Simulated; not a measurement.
A made-up structure of CH3NSSi, closed shell:

S1  (-0.882, 0.465, -1.573)
C2  (-0.182, -0.186, -0.548)
N3  (0.216, -1.393, -0.631)
Si4  (0.465, -0.308, 0.779)
H5  (-1.024, 1.729, -0.881)
H6  (-0.457, -0.573, 1.954)
H7  (1.864, 0.265, 0.900)
(Å)

It is relaxed with PBE-D4/def2-SVP and then PBE0-D4/def2-TZVP. Atoms count as bonded within 1.22 times the sum of their covalent radii (H–H: 0.88 Å). The end point is not checked to be a true minimum.

(1) Does its bonding change? (Judge from chemistry; the calculation decides.)

## Answers

(1) Computed: No: no bond forms or breaks.

Where it ends: The first stage lowers the energy by 5.28 eV in 8 steps. It ends as CH₃NSSi ([SH][C]1[N][SiH2]1):
```
atom    x (Å)    y (Å)    z (Å)
  S1  -1.0975   0.6575  -1.8938
  C2  -0.2354  -0.1177  -0.6119
  N3   0.2265  -1.3104  -0.5433
 Si4   0.5761  -0.4030   0.9481
  H5  -1.2351   1.8327  -1.2625
  H6  -0.1915  -0.7174   2.1695
  H7   1.9569   0.0584   1.1938
```

Labels in which every atom is bracketed show which atoms are joined, not bond orders.

For scale, one of the runs: PBE0-D4/def2-TZVP relaxation, 154 basis functions, launched by `dft run in.yaml --threads 2 --pin off --events-out ev --progress --plain --max-ram 4352MiB`. Hardware: 2 CPU threads of an AMD EPYC 9B45, shared host. Wall time about 9.5 s.
